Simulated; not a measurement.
# Calibrating wB97X-V/def2-TZVPP on molecular compounds of W

The vertical ionisation energy (cation less neutral) in eV of 6 molecular compounds of W: x at wB97X-V/def2-TZVPP, y at CCSD(T)/def2-TZVPP. Shapes, held fixed at every level: PBE0-D4/def2-TZVP. Flexible molecules stand in one conformer, not always the lowest. Programs: an electronic-structure code.

| molecule | x (eV) | y (eV) |
| --- | --- | --- |
| CH6O4SW (SMILES C[O][W]([OH])([OH])([OH])=[S]) | 9.45 | 9.44 |
| W(OH)4Cl2 | 10.67 | 10.48 |
| W(OH)4ClF | 10.92 | 10.73 |
| CH3Cl3O2W (SMILES C[O][W](=[O])([Cl])([Cl])[Cl]) | 11.01 | 10.75 |
| W(OH)2Cl4 | 11.02 | ? |
| W(OH)Cl5 | 11.21 | 10.92 |

Problem. Fit y = c + s·x to the known rows and predict y for W(OH)2Cl4.

Solution. 
1. Means of the 5 rows: x = 10.6520, y = 10.464.
2. Σ(Δx)² = 1.9565, Σ(Δx·Δy) = 1.6593, so the slope is 1.6593/1.9565 = 0.8481.
3. Intercept: 10.464 − (0.8481) × 10.6520 = 1.430. The largest residual of the fit is 0.039.
4. W(OH)2Cl4: 1.430 + 0.8481 × 11.02 = 10.78 eV.

CCSD(T)/def2-TZVPP gives 10.69 eV, so the prediction is off by +0.09 eV, more than the largest residual. Uncorrected, wB97X-V/def2-TZVPP misses W(OH)2Cl4 by +0.33 eV, and the other rows by 0.19 on average. The line removes about 70 % of this miss. Left out in turn, the other rows are missed by 0.04 eV on average, so much of the error is systematic among these molecules. Cations run unrestricted. For atoms past krypton def2 sets carry core potentials with scalar relativity. Outer-core shells of W are correlated, in sets that cover them unevenly.

Wall time of the runs with 8 to 13 atoms in the input: wB97X-V/def2-TZVPP single point (6 runs), 4.5 to 23 s each on 2 to 3 threads, plus one NVIDIA H100 GPU for 5 of the runs; CCSD(T)/def2-TZVPP single point (6 runs), 12 to 30 s each on one NVIDIA H100 GPU, with 2 to 3 threads. They ran on 2 to 3 threads of AMD EPYC 7R13 (where recorded), plus one NVIDIA H100 GPU for 11 of the runs. Each time covers all that its run computed. Some hosts and some GPUs were shared with other jobs. The program was a development build.
